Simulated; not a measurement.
Starting geometry of a relaxation: [H8N3Si3]+, multiplicity 3.

```xyz
14

N      0.6879    -1.5528     0.1353
Si     1.8594    -0.3086    -0.2044
N      1.1809     1.2027    -0.2396
Si    -0.4938     1.7361     0.0468
N     -1.3913     0.2450    -0.1409
Si    -1.0898    -1.4208     0.2245
H      1.0533    -2.4916     0.2640
H      3.2203    -0.6149    -0.4076
H      1.8212     1.9892    -0.4228
H     -0.8506     2.5736    -1.0917
H     -0.5357     2.3158     1.3535
H     -2.4042     0.4392    -0.2747
H     -1.6325    -2.2738    -0.8299
H     -1.4252    -1.8391     1.5876
```
Charge +1, spin multiplicity 3.

Q: Does this structure survive relaxation with PBE0/def2-TZVP, unrestricted as run, and what comes out?

A: After 16 energy evaluations the energy has fallen by 40.9 kcal/mol and the intended bonds are there. The end point (Cs): minimum.

Final geometry:
Distances (Å): N1–Si2 1.765, N1–Si6 1.786, N1–H7 1.018, Si2–N3 1.766, Si2–H8 1.484, N3–Si4 1.786, N3–H9 1.018, Si4–N5 1.719, Si4–H10 1.479, Si4–H11 1.478, N5–Si6 1.719, N5–H12 1.011, Si6–H13 1.479, Si6–H14 1.478; angles (°): Si2–N1–Si6 122.9, Si2–N1–H7 117.9, Si6–N1–H7 118.6, N1–Si2–N3 94.2, N1–Si2–H8 108.8, N3–Si2–H8 108.8, Si2–N3–Si4 122.9, Si2–N3–H9 117.9, Si4–N3–H9 118.6, N3–Si4–N5 102.0, N3–Si4–H10 108.6, N3–Si4–H11 105.5, N5–Si4–H10 110.6, N5–Si4–H11 116.0, H10–Si4–H11 113.1, Si4–N5–Si6 124.2, Si4–N5–H12 117.9, Si6–N5–H12 117.9, N1–Si6–N5 102.0, N1–Si6–H13 108.6, N1–Si6–H14 105.5, N5–Si6–H13 110.6, N5–Si6–H14 116.0, H13–Si6–H14 113.1.

At this level the state lies 67.3 kcal/mol above the end found at multiplicity 1. At the end point <S²> = 2.01. Bonds are judged by distance (1.2 times the sum of covalent radii, 1.32 for bridging hydrogen, 1.5 where pieces are held stiffly; atoms across a flat four-ring of two O, N, S or halogen bridges, and doubly bridged s-block atoms, are not joined).
